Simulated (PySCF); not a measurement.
CH$_{3}$NO$_{4}$Sn (SMILES O=C=[N][Sn]([OH])([OH])[OH]), singlet, at a GFN2-xTB geometry (such geometries of metal compounds can be far from the true shape) (all electrons, no relativity), with bond 9-6 at 1.8 times its length.

Here is a job for PySCF.
```python
from pyscf import gto, scf, mcscf
import numpy

mol = gto.Mole()
mol.atom = '''
    O     3.64159518    0.52832974   -0.38458401
    C     2.51766888    0.27756606   -0.42642057
    N     1.37342733   -0.02867513   -0.56432638
    Sn   -0.48454775   -0.06611108    0.06057548
    O    -1.28138956    1.64062384   -0.02866584
    O    -0.54892460   -0.66928245    1.84598567
    O    -1.42500195   -1.23431665   -1.07374248
    H    -1.66474092    1.86578207   -0.87871142
    H    -0.88245304    0.55805119    3.01440705
    H    -1.18389018   -2.16030358   -1.00830955
'''
mol.basis = 'sto-3g'
mol.verbose = 4
mol.build()

mf = scf.RHF(mol)
mf.kernel()
mc = mcscf.CASSCF(mf, 3, 2)
mc.fix_spin_(ss=0.0)
mc = mc.state_average_([0.5, 0.5])
mc.kernel()
```

Q: What is the computed number of basis functions (SA2-CASSCF(2,3)/STO-3G (PySCF))?

A: 60

Q: What SCF-reference dipole moment does SA2-CASSCF(2,3)/STO-3G give?

A: 2.04 D

Q: Predict the SCF-reference HOMO-LUMO gap from SA2-CASSCF(2,3)/STO-3G.

A: 13.05 eV

Q: What is the computed nuclear repulsion energy (SA2-CASSCF(2,3)/STO-3G)?

A: 743.4472 Eh

Q: What SCF-reference Mulliken (on the basis functions themselves) charges in atom order does SA2-CASSCF(2,3)/STO-3G give?

A: O1 -0.28, C2 0.37, N3 -0.60, Sn4 1.59, O5 -0.52, O6 -0.37, O7 -0.52, H8 0.16, H9 0.00, H10 0.16

Q: What is the computed total energy of the lowest state (SA2-CASSCF(2,3)/STO-3G)?

A: -6351.345844 Ha
